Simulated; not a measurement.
Reactions of CH5ClGeSe (`C[Se][GeH2][Cl]`).

Calculated with an electronic-structure code (gas phase, PBE0-D4/def2-TZVP geometries, no zero-point term in ΔE). CCSD(T)/CBS adds triple-zeta CCSD(T) − MP2 to the extrapolated MP2 energy (def2 sets, frozen cores). This one scheme is used for every species. Triplets are unrestricted, without spin–orbit coupling. For Ga, Ge, Se outer-core shells are correlated without core-valence functions, which leaves a few kJ/mol of doubt a bond. Scalar relativity is left out up to krypton. Each species was taken in one conformer, which may not be the lowest.

```
                                                                                   reaction  CCSD/CBS(def2) (kJ/mol)  CCSD(T)/CBS(def2) (kJ/mol)
                           `C[Se][GeH2][Cl]` + `[F][GaH2]` → `C[Se][GaH][F]` + `[Cl][GeH3]`                      -46                         -45
`C[Se][GeH2][Cl]` + `F[Si](F)(Cl)S[SiH2]Cl` → `F[Si](F)(Cl)[S][GeH2][Cl]` + `C[Se][SiH2]Cl`                        8                           8
                                          `C[Se][GeH2][Cl]` + PH₃ → `C[Se]P` + `[Cl][GeH3]`                       46                          46
                       `C[Se][GeH2][Cl]` + `S[SiH2]Cl` → `Cl[SiH2][S][GeH2][Cl]` + `C[SeH]`                       10                           9
                                           `C[Se][GeH2][Cl]` + H–F → `C[Se][GeH2][F]` + HCl                       18                          19
                                  `C[Se][GeH2][Cl]` → `[CH2]` (triplet) + `[Cl][GeH2][SeH]`                      427                         440
                         `C[Se][GeH2][Cl]` + `O[SiH2]F` → `F[SiH2][O][GeH2][Cl]` + `C[SeH]`                       15                          18
```

Largest T1 diagnostic: 0.014, for `[F][GaH2]`.

Wall-clock times of runs on species here (2 to 9 atoms): PBE0-D4/def2-TZVP relaxation (19 runs), 0.65 s to 2 min each on 2 to 4 threads, plus one NVIDIA H100 GPU for 3 of the runs; PBE0-D4/def2-TZVP vibrational analysis (16 runs), 1.2 s to 2.8 min each on 2 to 4 threads. They ran on various AMD EPYC, Arm Neoverse and Intel Xeon processors (where recorded). Some hosts and some GPUs were shared, and the program was a development build.
